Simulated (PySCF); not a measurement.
**What binds to arsenic trifluoride, and how strongly**

Gas-phase complexes of arsenic trifluoride, each in one structure from a short search with a few starts, optimised by PBE0-D3(BJ)/def2-SVPD; other ways of binding may lie lower. Energies in kcal/mol, wB97M-D3(BJ)/def2-SVPD, counterpoise-corrected (PySCF): interaction is complex less parts frozen as they stand in it, binding adds what it costs to deform them. Contacts are written partner···arsenic trifluoride; electrostatic, Pauli and orbital are terms of the uncorrected same energy, whose rest is dispersion or correlation.

1 other partner is left out, for which the search missed the form known or expected to bind best.

Frequency runs check only 3 of the 6 structures; an imaginary mode is left, so that the point isn't a minimum, in the complex with acetonitrile (27i cm⁻¹). 1 further partner within 0.25 kcal/mol of a listed one is not ranked.

Problem. Order these partners of arsenic trifluoride by binding energy, strongest first: hydrogen cyanide, methylamine, dimethyl sulfide, acetonitrile, ethylene, dimethyl ether.

Solution. methylamine (-11.6), dimethyl ether (-8.6), dimethyl sulfide (-7.7), acetonitrile (-6.2), hydrogen cyanide (-4.7), ethylene (-3.3).
```csv
partner,contact,distance (Å),binding,interaction,electrostatic,Pauli,orbital
methylamine,N···As,2.43,-11.6,-13.2,-43.2,54.7,-23.9
dimethyl ether,O···As,2.53,-8.6,-9.0,-22.1,26.3,-12.4
dimethyl sulfide,S···As,2.97,-7.7,-8.5,-22.8,28.8,-13.4
acetonitrile,N···As,2.78,-6.2,-6.4,-11.7,11.7,-6.3
hydrogen cyanide,N···As,2.87,-4.7,-4.8,-9.3,8.9,-4.7
ethylene,C···As,3.34,-3.3,-3.3,-5.0,5.6,-3.1
```

Run times: 10 timed runs behind this (inputs of 7 to 13 atoms) took 25 s to 21 min of wall time each (median 65 s), on one thread of various Arm Neoverse and Intel Xeon processors. The hosts were shared with other jobs.
